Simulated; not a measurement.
The gradient vanishes at this geometry of CH2S.

```xyz
4

C     -0.1121     0.0196    -0.0217
S      1.4534    -0.2543     0.2811
H     -0.4405     0.8257    -0.6786
H     -0.9007    -0.5910     0.4192
```
Charge 0, spin multiplicity 1.

### Question
Is this stationary point a minimum or a saddle point for frozen-core CCSD(T)/def2-TZVP, restricted as run? Give the evidence from the Hessian.

### Answer
Minimum. Harmonic wavenumbers (cm⁻¹): 1005, 1009, 1068, 1499, 3073, 3162. No other multiplicity that converged ends lower. The log notes that the restricted HF determinant, a minimum among restricted ones, is lowered by spin polarisation, as is common in HF with low-lying triplets, stretched bonds or diradicals.
